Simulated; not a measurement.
Gas-phase electronic energies from the program, PBE0-D4/def2-TZVP geometries. CBS: MP2 limit from def2 TZ/QZ plus the TZ coupled-cluster correction, frozen cores. Functionals use def2-TZVPP. HSE06 is defined as in plane-wave codes. Scalar relativity is left out up to krypton. Each species was taken in one conformer, which may not be the lowest.

`C[SiH2][Zn][NH2]` + `F[SiH](F)F` → `C[SiH2][Si](F)(F)F` + `[NH2][ZnH]`  (formal exchange of groups at the Si–Zn bond)

`C[SiH2][Zn][NH2]`:

```xyz
11

C     1.670   -1.232    0.451
Si    0.761   -0.264   -0.887
Zn   -1.181    0.826   -0.126
N    -2.694    1.712    0.372
H     1.987   -0.573    1.262
H     1.027   -2.004    0.879
H     2.558   -1.717    0.040
H     0.411   -1.200   -1.998
H     1.704    0.732   -1.480
H    -3.579    1.236    0.466
H    -2.665    2.484    1.021
```

`F[SiH](F)F`:

Z-matrix (Å, degrees):
```
Si
F 1 1.573
F 1 1.573 2 108.3
F 1 1.573 2 108.3 3 117.1
H 1 1.461 2 110.7 3 -121.4
```

`C[SiH2][Si](F)(F)F`:

Z-matrix (Å, degrees):
```
C
Si 1 1.871
H 1 1.092 2 110.8
H 1 1.092 2 110.8 3 -120.2
H 1 1.092 2 110.4 3 119.9
Si 2 2.331 1 110.0 3 60.2
H 2 1.487 1 111.8 3 -58.8
H 2 1.487 1 111.8 3 179.1
F 6 1.583 2 113.0 1 -179.9
F 6 1.585 2 111.8 1 -59.5
F 6 1.585 2 111.8 1 59.6
```

`[NH2][ZnH]`:

Cartesian coordinates in Å:
```
N 0.003 -0.510 0.662
Zn 0.218 0.596 -0.764
H -0.339 -1.449 0.523
H -0.380 -0.152 1.524
H 0.498 1.515 -1.945
```

```
             level  ΔE (kJ/mol)  difference from CCSD(T)/CBS
           BLYP-D4         21.2                        -10.9
        r2SCAN0-D4         27.2                         -4.9
      CAM-B3LYP-D4         22.5                         -9.6
           ωB97X-V         22.2                         -9.9
          PBE-QIDH         29.6                         -2.5
            r2SCAN         26.1                         -6.0
           r2SCAN0         28.4                         -3.7
             HSE06         26.7                         -5.4
       HF/def2-SVP         35.0                          2.9
      MP2/def2-SVP         38.4                          6.3
     CCSD/def2-SVP         36.6                          4.5
  CCSD(T)/def2-SVP         36.2                          4.1
     HF/def2-TZVPP         32.0                         -0.1
SCS-MP2/def2-TZVPP         32.7                          0.6
   CCSD/def2-TZVPP         29.4                         -2.7
CCSD(T)/def2-TZVPP         29.1                         -3.0
       CCSD(T)/CBS         32.1                            0
```

Largest T1 diagnostic among the species: 0.016.

Leaving LDA and LC-ωPBE aside and taking each functional with its dispersion term where it has one, the values, not all of them listed here, spread over 12.2 kJ/mol, from revPBE-D4 to B2PLYP. LDA lies −4.0 kJ/mol from PBE without D4. At CCSD(T), def2-SVP lies +4.2 kJ/mol from the extrapolated value and def2-TZVPP −3.0 kJ/mol. The D4 term adds −5.8 kJ/mol with B3LYP and −3.2 kJ/mol with PBE0; it sums over pairs of atoms, weighted by their polarisabilities, and B3LYP, whose exchange is more repulsive, gets the larger term.

B3LYP here is the variant with VWN-RPA as its local correlation; programs differ in this.

CCSD(T)/CBS has its own doubt, a few kJ/mol, so smaller differences from it don't rank the levels.

Wall times of runs on species here (5 to 11 atoms): revPBE-D4/def2-TZVPP single point (4 runs), 0.9 to 4.2 s each; PBE-D4/def2-TZVPP single point (4 runs), 1.3 to 5.5 s each; CAM-B3LYP-D4/def2-TZVPP single point (4 runs), 1.5 to 10 s each; B3LYP-D4/def2-TZVPP single point (4 runs), 1.8 to 12 s each; PBE0-D4/def2-TZVP relaxation (4 runs), 9 s to 2.9 min each; PBE0-D4/def2-TZVP vibrational analysis (4 runs), 24 s to 4.9 min each. They ran on 2 to 4 threads of Intel Xeon at 2.5 GHz (where recorded). Some hosts were shared, and the program was a development build.
